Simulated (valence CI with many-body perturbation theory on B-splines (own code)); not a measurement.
Hyperfine factors and g values of Cm55+

Computed by relativistic CI+MBPT: five valence electrons over a frozen Dirac-Fock core [Kr], radial functions for each j: 7 s, 7 p, 8 d, 6 f, 4 g, 1 h, with the one-electron correlation potential Σ1, the two-electron term Σ2, the three-electron term Σ3, Breit, model QED; selected CI, second order for the rest, scaled by the run's own slope (own B-spline code, finite nucleus).

The last digits are not significant, and no measured levels were compared; by estimate large intervals hold to a few tenths of a per cent, small ones and those within an open d or f shell to about a per cent. Excitations out of the core, of the other parity, are not computed and may begin above about 198 eV (a cautious bound); beyond it only levels of the ground parity were kept, without lifetimes.

A/g_I is the dipole constant over the nuclear g factor μ/I (μ in nuclear magnetons, uniformly magnetised nucleus), B/Q the quadrupole constant per barn. Both hold the static response of the core; the bare values leave it out. Large factors of s and p1/2 electrons are usually good to 5 to 10 %; those of open d and f shells near neutrality can be off by tens of per cent, and small factors of p3/2, d and f electrons come from cancelling terms and can be off by a factor of two or in sign, in half-filled shells by more. B is blank for J = 1/2, where it vanishes, and for nearly pure S terms. Energies count from the lowest level.

Levels are named by their leading jj configuration (3d3/2^4 stands for four electrons in 3d with j = 3/2), which in mixed levels can hold well under half, so a name can repeat and another be missing. Letters in brackets count levels of one name in rising energy.

| Level | E (cm⁻¹) | g | A/g_I (MHz) | A/g_I bare | B/Q (MHz/b) | B/Q bare |
| --- | --- | --- | --- | --- | --- | --- |
| (4d3/2^4 4d5/2) J=5/2 | 0 | 1.234 | 26700 | 28000 | 58700 | 56400 |
| (4d3/2^3 4d5/2^2) J=5/2 [a] | 514670 | 1.322 | 14000 | 15800 | 18400 | 17500 |
| (4d3/2^3 4d5/2^2) J=7/2 [a] | 566080 | 1.170 | 30400 | 31300 | 68000 | 65800 |
| (4d3/2^3 4d5/2^2) J=3/2 [a] | 574220 | 1.119 | 41600 | 42200 | 51900 | 50200 |
| (4d3/2^3 4d5/2^2) J=11/2 | 576710 | 1.092 | 41600 | 42000 | -8850 | -9120 |
| (4d3/2^3 4d5/2^2) J=9/2 | 599560 | 1.129 | 36600 | 37200 | 65000 | 62800 |
| (4d3/2^3 4d5/2^2) J=5/2 [b] | 616980 | 1.121 | 38100 | 38600 | -6440 | -6130 |
| (4d3/2^3 4d5/2^2) J=7/2 [b] | 634740 | 1.058 | 46300 | 46500 | -76300 | -73800 |
| (4d3/2^3 4d5/2^2) J=1/2 | 637380 | 1.715 | -26400 | -22000 |  |  |
| (4d3/2^3 4d5/2^2) J=3/2 [b] | 719470 | 0.808 | 74700 | 73200 | -72600 | -70200 |
| (4d3/2^2 4d5/2^3) J=5/2 [a] | 1074300 | 1.342 | 7870 | 9760 | 2330 | 2270 |
| (4d3/2^2 4d5/2^3) J=7/2 [a] | 1116500 | 1.210 | 25900 | 27000 | -1410 | -1370 |
| (4d3/2^2 4d5/2^3) J=11/2 | 1122500 | 1.095 | 40200 | 40600 | 571 | 578 |
| (4d3/2^2 4d5/2^3) J=9/2 [a] | 1129300 | 1.143 | 34200 | 34900 | -3720 | -3610 |
| (4d3/2^2 4d5/2^3) J=1/2 [a] | 1148100 | 0.413 | 127000 | 123000 |  |  |
| (4d3/2^2 4d5/2^3) J=13/2 | 1149400 | 1.069 | 43700 | 43900 | -13.3 | 11.8 |
| (4d3/2^2 4d5/2^3) J=3/2 [a] | 1157200 | 1.158 | 33000 | 33800 | 308 | 256 |
| (4d3/2^2 4d5/2^3) J=5/2 [b] | 1160600 | 1.020 | 49700 | 49600 | -3860 | -3690 |
| (4d3/2^2 4d5/2^3) J=9/2 [b] | 1188200 | 1.103 | 39400 | 39800 | 856 | 832 |
| (4d3/2^2 4d5/2^3) J=7/2 [b] | 1197600 | 0.983 | 54500 | 54200 | -2060 | -1980 |
| (4d3/2^2 4d5/2^3) J=3/2 [b] | 1204200 | 0.866 | 68700 | 67600 | 3830 | 3780 |
| (4d3/2^2 4d5/2^3) J=5/2 [c] | 1204200 | 1.053 | 45500 | 45600 | 3130 | 2980 |
| (4d3/2^2 4d5/2^3) J=1/2 [b] | 1233200 | 1.738 | -38300 | -33900 |  |  |
| (4d3/2^2 4d5/2^3) J=7/2 [c] | 1237200 | 1.028 | 49000 | 49000 | 1810 | 1740 |
| (4d3/2^2 4d5/2^3) J=9/2 [c] | 1275700 | 1.103 | 39400 | 39800 | 10800 | 10500 |
| (4d3/2^2 4d5/2^3) J=3/2 [c] | 1337600 | 1.179 | 30200 | 31100 | -9300 | -9050 |
| (4d3/2^2 4d5/2^3) J=5/2 [d] | 1360300 | 1.176 | 30200 | 31100 | 8180 | 7950 |
| (4d3/2 4d5/2^4) J=5/2 [a] | 1686600 | 1.263 | 16300 | 17600 | -21700 | -20800 |
| (4d3/2 4d5/2^4) J=7/2 [a] | 1730900 | 1.181 | 29800 | 30700 | -72800 | -70400 |
| (4d3/2 4d5/2^4) J=3/2 [a] | 1741800 | 1.028 | 44500 | 44400 | -53300 | -51500 |
| (4d3/2 4d5/2^4) J=11/2 | 1742000 | 1.075 | 42200 | 42400 | 8410 | 8720 |
| (4d3/2 4d5/2^4) J=9/2 | 1768800 | 1.118 | 37000 | 37500 | -72900 | -70400 |
| (4d3/2 4d5/2^4) J=5/2 [b] | 1788400 | 1.109 | 37900 | 38400 | 11400 | 11000 |
| (4d3/2 4d5/2^4) J=7/2 [b] | 1803500 | 1.026 | 47700 | 47600 | 82800 | 80100 |
| (4d3/2 4d5/2^4) J=1/2 | 1826500 | 1.438 | -18300 | -16000 |  |  |
| (4d3/2 4d5/2^4) J=3/2 [b] | 1903700 | 0.847 | 73500 | 72300 | 79100 | 76600 |
| (4d5/2^5) J=5/2 | 2336200 | 1.166 | 28800 | 29600 | -70000 | -67400 |

Timing: the run behind this took 6.5 min on one thread of Intel Xeon at 2.3 GHz. The host was shared, so the time is rough.
